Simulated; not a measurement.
Consider the ligand exchange at the Si–C bond: `[SiH3]C[O][ZnH]` + `O[SiH2][AlH2]` → `[AlH2][SiH2]O[SiH3]` + `C[O][ZnH]`.

Isolated molecules relaxed with PBE0-D4/def2-TZVP; ΔE leaves out vibrations. CBS: MP2 limit from def2 TZ/QZ plus the TZ coupled-cluster correction, frozen cores. Functionals use def2-TZVPP. B3LYP here is the variant with VWN-RPA as its local correlation; programs differ in this. Scalar relativity is left out up to krypton. One conformer a species, not always the lowest.

```json
{"level": "r2SCAN-D4", "ΔE (kcal/mol)": "-26.6", "difference from CCSD(T)/CBS": "1.2"}
{"level": "PBE0-D4", "ΔE (kcal/mol)": "-25.4", "difference from CCSD(T)/CBS": "2.4"}
{"level": "B3LYP-D4", "ΔE (kcal/mol)": "-28.3", "difference from CCSD(T)/CBS": "-0.5"}
{"level": "PBE", "ΔE (kcal/mol)": "-23.7", "difference from CCSD(T)/CBS": "4.1"}
{"level": "B3LYP", "ΔE (kcal/mol)": "-29.0", "difference from CCSD(T)/CBS": "-1.2"}
{"level": "CCSD(T)/def2-TZVPP", "ΔE (kcal/mol)": "-28.0", "difference from CCSD(T)/CBS": "-0.2"}
{"level": "MP2/def2-QZVPP", "ΔE (kcal/mol)": "-28.9", "difference from CCSD(T)/CBS": "-1.1"}
{"level": "SCS-MP2/def2-QZVPP", "ΔE (kcal/mol)": "-30.2", "difference from CCSD(T)/CBS": "-2.4"}
{"level": "MP2/CBS(def2)", "ΔE (kcal/mol)": "-28.6", "difference from CCSD(T)/CBS": "-0.8"}
{"level": "CCSD/CBS(def2)", "ΔE (kcal/mol)": "-28.9", "difference from CCSD(T)/CBS": "-1.1"}
{"level": "CCSD(T)/CBS", "ΔE (kcal/mol)": "-27.8", "difference from CCSD(T)/CBS": "0"}
```

Largest T1 diagnostic among the species: 0.017.

In def2-TZVPP, CCSD(T) changes the Hartree–Fock value by +7.1 kcal/mol (the triples alone add +1.2 kcal/mol) and MP2 by +6.2 kcal/mol. From PBE to PBE0 (25 % exact exchange), in def2-TZVPP and without D4, ΔE moves by −2.0 kcal/mol.

Wall-clock times of runs on species here (7 to 11 atoms): PBE0-D4/def2-TZVPP single point (4 runs), 2 to 4 s each on 2 to 4 threads; r2SCAN-D4/def2-TZVPP single point (4 runs), 3.1 to 7.5 s each on 2 to 4 threads; PBE0-D4/def2-TZVP relaxation (4 runs), 15 to 34 s each on 2 to 4 threads; PBE0-D4/def2-TZVP vibrational analysis (2 runs), 59 s to 1.9 min each on 2 threads. They ran on various AMD EPYC and Arm Neoverse processors. The hosts were shared with other jobs. The program was a development build.
